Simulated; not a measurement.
Ba V, configuration [Kr] 4d10 5s2 5p4.

Calculated with a radial shooting solver on a logarithmic mesh with Libxc functionals: scalar-relativistic Kohn-Sham, PBEsol, spin-polarised, spherical densities, finite nucleus; open shells are filled with parallel spins first (spin-orbit coupling, left out, can overturn this in heavy ions); Fermi nuclear charge, rms radius 4.8378 fm.

Energy parts (eV):
| part | energy |
|---|---|
| total | -221184.92 |
| kinetic | 233468.06 |
| electron-nucleus | -533225.54 |
| Hartree | 83825.83 |
| exchange-correlation | -5253.27 |

Orbitals (lengths in bohr, moments of r in powers of bohr):
| orbital | occ. | eigenvalue (eV) | <r^2> | <r> |
|---|---|---|---|---|
| 1s up | 1 | -37279.83 | 0.0008891 | 0.02559 |
| 1s down | 1 | -37279.70 | 0.0008891 | 0.02559 |
| 2s up | 1 | -5926.917 | 0.01422 | 0.1098 |
| 2s down | 1 | -5926.848 | 0.01422 | 0.1098 |
| 2p up | 3 | -5320.131 | 0.01130 | 0.09621 |
| 2p down | 3 | -5320.020 | 0.01130 | 0.09621 |
| 3s up | 1 | -1282.597 | 0.09750 | 0.2921 |
| 3s down | 1 | -1282.485 | 0.09749 | 0.2921 |
| 3p up | 3 | -1088.033 | 0.09753 | 0.2901 |
| 3p down | 3 | -1087.907 | 0.09752 | 0.2900 |
| 3d up | 5 | -805.1472 | 0.08391 | 0.2666 |
| 3d down | 5 | -805.0264 | 0.08390 | 0.2666 |
| 4s up | 1 | -283.4094 | 0.5120 | 0.6736 |
| 4s down | 1 | -283.1676 | 0.5117 | 0.6735 |
| 4p up | 3 | -220.5690 | 0.5814 | 0.7150 |
| 4p down | 3 | -220.3137 | 0.5805 | 0.7146 |
| 4d up | 5 | -129.2795 | 0.7398 | 0.7983 |
| 4d down | 5 | -128.9256 | 0.7351 | 0.7961 |
| 5s up | 1 | -71.1431 | 2.767 | 1.574 |
| 5s down | 1 | -69.2851 | 2.759 | 1.571 |
| 5p up | 3 | -54.8585 | 3.517 | 1.772 |
| 5p down | 1 | -52.9305 | 3.545 | 1.777 |

The highest occupied level is 5p down at -52.930 eV. The density falls to 0.001 e/bohr^3 at r = 3.38 bohr. Summed over all electrons, <r^2> = 33.22 bohr^2, which gives a Langevin (diamagnetic) susceptibility term of -26.3 x 10^-6 cm^3/mol.

The run behind this took 0.22 s of wall time on one thread (processor not recorded).
